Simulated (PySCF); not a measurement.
# Substituent effects on heavy-element NMR

GIAO PBE0/pcSseg-1 with x2c-TZVPall-2c (s decontracted) on the heavy atoms, X2C, PBE0-D3(BJ)/def2-SVP geometries, gas phase, PySCF. M is the heaviest atom of each compound, L the lightest kind of atom bonded to it; the spin change is spin–orbit less spin-free X2C; one conformer each, equivalent atoms averaged; a dash stands where the basis or a missing run makes a value unusable.

Known, with spin–orbit coupling:
```tsv
compound	M	σ(M), ppm	δ(M), ppm (reference)	L	σ(L), ppm	spin change at L, ppm	size of Vzz(M), au
Pd(PH3)3(CO)	Pd	1189	-3032 (PdCl6(2-))	C	-21.1	+3.9	0.72
```

Problem. Fill in the table for: Pd(PH3)4.

Solution. 
| compound | M | σ(M), ppm | δ(M), ppm (reference) | L | σ(L), ppm | spin change at L, ppm | size of Vzz(M), au |
| --- | --- | --- | --- | --- | --- | --- | --- |
| Pd(PH3)4 | Pd | 1053 | -2896 (PdCl6(2-)) | P | 568.9 | +22.1 | 0.01 |

Timing: 4 timed runs behind this (inputs of 15 to 17 atoms) needed 2 to 8.5 min of wall time each, on one thread of Arm Neoverse V1. The hosts were shared with other jobs, which can slow a run.
